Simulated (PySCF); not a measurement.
# ¹⁹F chemical shifts

Theory: PBE0/pcSseg-1 with gauge-including orbitals, coordinates at the GFN2-xTB level, in PySCF 2.14 (in vacuum, no relativistic terms, one averaged value for each set of equivalent atoms, one computed conformer).

Shieldings were converted by a linear fit to measured shifts: ¹⁹F: δ = 146.13 − 0.903σ +14.6 on sp3 carbon (rms 6.0 ppm, 223 shifts, 7.0 ppm with the 5 outliers that the fit left out vs CFCl3, solution or neat liquid). A few per cent of atoms miss by over 2 rms, more outside the fitted compound classes.

Q: Give the ¹⁹F shifts of `Fc1ccc(C(F)(F)F)[pH]1`.

A: 
| compound | environment | δ (ppm) |
| --- | --- | --- |
| [F:1][c:2]1[cH:3][cH:4][c:5]([C:6]([F:7])([F:8])[F:9])[pH:10]1 | F7/8/9: fluorine of a CF3 group (×3) | -60.3 |
| [F:1][c:2]1[cH:3][cH:4][c:5]([C:6]([F:7])([F:8])[F:9])[pH:10]1 | F1: fluorine on an unsaturated ring | -102.1 |

Q: Order these by ¹⁹F shift, lowest first.
A. C#Cc1sc(C(=O)F)c(C)c1C
B. Fc1ccc2snnc2c1
C. F[C@@H](OC=C=S)c1ccccc1

A: C (-136.3 ppm, fluorine on an sp3 carbon), B (-115.0 ppm, aryl fluorine), A (24.9 ppm, fluorine bonded to C).

Cost: 4 timed runs behind this (PBE0/pcSseg-1 NMR shielding; inputs of 13 to 19 atoms) took 72 s to 3.3 min of wall time each, on one thread (processor not recorded).
